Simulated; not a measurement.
Values are calculated unless marked as measured or tabulated.
Cs+, 54 electrons, occupied as [Xe] (the NIST ground configuration).

Code: a radial shooting solver on a logarithmic mesh with Libxc functionals. Model: scalar-relativistic Kohn-Sham, BLYP, spin-unpolarised, spherical densities, point nucleus.

Energy parts (eV):
part                      energy
total                 -211908.30
kinetic                223285.76
electron-nucleus      -512510.38
Hartree                 82556.76
exchange-correlation    -5240.44

Orbitals (lengths in bohr, moments of r in powers of bohr; r(max) is where P^2 peaks):
1s: occ. 2; eigenvalue (eV) -35810.32; r(max) 0.01678; <r^2> 0.0009249
2s: occ. 2; eigenvalue (eV) -5621.520; r(max) 0.09488; <r^2> 0.01483
2p: occ. 6; eigenvalue (eV) -5043.542; r(max) 0.07617; <r^2> 0.01177
3s: occ. 2; eigenvalue (eV) -1172.439; r(max) 0.2725; <r^2> 0.1022
3p: occ. 6; eigenvalue (eV) -986.4892; r(max) 0.2666; <r^2> 0.1023
3d: occ. 10; eigenvalue (eV) -713.4863; r(max) 0.2203; <r^2> 0.08841
4s: occ. 2; eigenvalue (eV) -225.2065; r(max) 0.6424; <r^2> 0.5448
4p: occ. 6; eigenvalue (eV) -165.7547; r(max) 0.6727; <r^2> 0.6224
4d: occ. 10; eigenvalue (eV) -79.2623; r(max) 0.7205; <r^2> 0.8159
5s: occ. 2; eigenvalue (eV) -31.7765; r(max) 1.540; <r^2> 3.399
5p: occ. 6; eigenvalue (eV) -18.4690; r(max) 1.774; <r^2> 4.918

The highest occupied level is 5p at -18.469 eV. Summed over all electrons, <r^2> = 51.09 bohr^2, which gives a Langevin (diamagnetic) susceptibility term of -40.5 x 10^-6 cm^3/mol. For comparison, the ionisation energy in NIST's Atomic Spectra Database is 23.157 eV (measured). In exact Kohn-Sham theory the highest level is minus the ionisation energy, but local and semilocal functionals leave it too shallow, through self-interaction and a potential that decays too fast; potentials with the right tail come closer.

The calculation behind this took 0.14 s (wall time) on one thread (processor not recorded).
